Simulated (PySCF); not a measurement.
C₂H₆AlFO, SMILES [CH2]([Al]([F])[OH])C. Atoms are numbered in the order given.

```xyz
11

Al     0.0454    -0.5595     0.0000
F      1.0214    -1.9162     0.0000
C      0.8179     1.2244     0.0000
C     -0.1839     2.3896     0.0000
H      1.4930     1.2902    -0.8738
H      1.4930     1.2902     0.8738
H     -0.8413     2.3617     0.8837
H     -0.8413     2.3617    -0.8837
H      0.3256     3.3681     0.0000
O     -1.6388    -0.7773     0.0000
H     -2.1049    -1.6181     0.0000
```

Geometry: B3LYP-D3(BJ)/def2-SVP. One conformer was computed; it need not be the lowest.

Two levels are set side by side: PBE/pcSseg-1 (PySCF) and PBE0/pcSseg-1 (PySCF). GIAO shifts against CFCl3 (¹⁹F), H2O (¹⁷O), TMS (¹H), TMS (¹³C) at the same level; non-relativistic, no solvent, atoms listed together averaged. Differences are taken from unrounded values.

```
quantity                 PBE0
---------------------  ------
δ(¹⁹F) of F2 (ppm)     -166.9
δ(¹³C) of C3 (ppm)       -2.5
δ(¹³C) of C4 (ppm)       12.3
δ(¹H) of H5, H6 (ppm)    0.62
δ(¹⁷O) of O10 (ppm)      34.8
δ(¹H) of H11 (ppm)       2.18
```

### Question
What does PBE give, and how far is it from PBE0? (The exact figures need the calculation; the answer reports its results.)

### Answer

```csv
quantity,PBE,PBE minus PBE0
δ(¹⁹F) of F2 (ppm),-178.5,-11.6
δ(¹³C) of C3 (ppm),-0.7,1.8
δ(¹³C) of C4 (ppm),13.1,0.8
"δ(¹H) of H5, H6 (ppm)",0.72,0.10
δ(¹⁷O) of O10 (ppm),45.0,10.2
δ(¹H) of H11 (ppm),2.21,0.03
```

Rough cost on one machine, each run with all the roots and properties that it gave: PBE0 against PBE within a factor of 2.
